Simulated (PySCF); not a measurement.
Species: CH₁₀OSi₃.
Geometry (GFN2-xTB, Å), atoms numbered from 1 in this order:
```
atom  x, y, z in Å
C1    -2.9318   -0.0053   -0.2807
Si2   -1.2343    0.2226    0.5454
Si3    0.3304   -1.1007   -0.5103
O4     1.7964   -0.6455    0.0294
Si5    3.1276    0.2378    0.2573
H6    -3.6919    0.5953    0.2085
H7    -3.2550   -1.0416   -0.2364
H8    -2.9102    0.2856   -1.3271
H9    -0.9370    1.6680    0.5173
H10   -1.4105   -0.0903    1.9769
H11    0.2982   -2.5337   -0.1920
H12    0.3843   -0.9853   -1.9761
H13    3.6628   -0.2207    1.5355
H14    4.0315   -0.0367   -0.8578
H15    2.7349    1.6474    0.2882
```

Theory: PBE0/def2-SVPD in PySCF (dipole) on a GFN2-xTB geometry, gas phase.

Take the most abundant isotopes and a rigid rotor. The values belong to one conformer with, in the numbering `[CH3:1][SiH2:2][SiH2:3][O:4][SiH3:5]`, C1–Si2–Si3–O4 169°, Si2–Si3–O4–Si5 -71°.

(1) What are A, B and C (GHz)?

(2) Classify the top.

(3) Is it planar, by Δ = Ic − Ia − Ib?

(4) Which lines would a microwave search look for?

Results:

(1) Ia = 82.45, Ib = 537.56, Ic = 591.58 u·Å²; 505379 MHz·u·Å²/I gives 6129, 940.1 and 854.3 MHz, that is A = 6.1295, B = 0.9401, C = 0.8543 GHz.

(2) A near-prolate asymmetric top; Ray's κ = -0.967.

(3) Not planar: Δ = Ic − Ia − Ib = -28.43 u·Å². For a rigid frame Δ = −2 Σ m c², so Σ m c² = 14.22 u·Å² lies off the ab plane: 10.71 from hydrogen and 3.50 from heavier atoms. The atom farthest from that plane is 1.55 Å away.

(4) The dipole components are |μa| = 0.69 D, |μb| = 0.01 D, |μc| = 0.40 D. Intensities carry the squares of the components, which stand as 1.00 : 0.00 : 0.33 (a : b : c). Some of the stronger lines:

| type | branch | J(Ka,Kc) | MHz | lower level (cm⁻¹) |
| --- | --- | --- | --- | --- |
| a | Q | 3(1,2) ← 3(1,3) | 515 | 0.525 |
| a | R | 1(0,1) ← 0(0,0) | 1794 | 0.000 |
| a | R | 2(1,2) ← 1(1,1) | 3503 | 0.233 |
| a | R | 2(0,2) ← 1(0,1) | 3588 | 0.060 |
| a | R | 2(1,1) ← 1(1,0) | 3675 | 0.236 |
| c | Q | 3(1,3) ← 3(0,3) | 4979 | 0.359 |
| c | Q | 2(1,2) ← 2(0,2) | 5105 | 0.180 |
| c | Q | 1(1,1) ← 1(0,1) | 5189 | 0.060 |
| a | R | 3(1,3) ← 2(1,2) | 5254 | 0.350 |
| a | R | 3(0,3) ← 2(0,2) | 5379 | 0.180 |
| a | R | 3(2,2) ← 2(2,1) | 5383 | 0.878 |
| a | R | 3(2,1) ← 2(2,0) | 5388 | 0.878 |
| a | R | 3(1,2) ← 2(1,1) | 5511 | 0.358 |
| c | R | 1(1,0) ← 0(0,0) | 7070 | 0.000 |
| c | R | 2(1,1) ← 1(0,1) | 8950 | 0.060 |
| c | R | 3(1,2) ← 2(0,2) | 10873 | 0.180 |
| c | Q | 3(2,2) ← 3(1,2) | 15440 | 0.542 |
| c | Q | 2(2,1) ← 2(1,1) | 15568 | 0.358 |
| c | R | 2(2,0) ← 1(1,0) | 19244 | 0.236 |
| c | R | 2(2,1) ← 1(1,1) | 19329 | 0.233 |
| c | R | 3(2,1) ← 2(1,1) | 20957 | 0.358 |
| c | R | 3(2,2) ← 2(1,2) | 21209 | 0.350 |
| c | Q | 3(3,1) ← 3(2,1) | 26157 | 1.057 |
| c | R | 3(3,0) ← 2(2,0) | 31544 | 0.878 |
| c | R | 3(3,1) ← 2(2,1) | 31545 | 0.878 |

No GFN2-xTB frequencies stand behind this structure, so it isn't proved a minimum. Zero-point vibration and centrifugal distortion are left out. A rigid rotor knows nothing of internal rotation, which can split or shift real lines.

On one thread of an Intel Xeon Platinum 8488C, no GPU, shared host, this took 22 s of wall time and 0.81 GiB of memory at its peak. This is the PBE0/def2-SVPD job that gave the dipole, with the excitations it also computed.
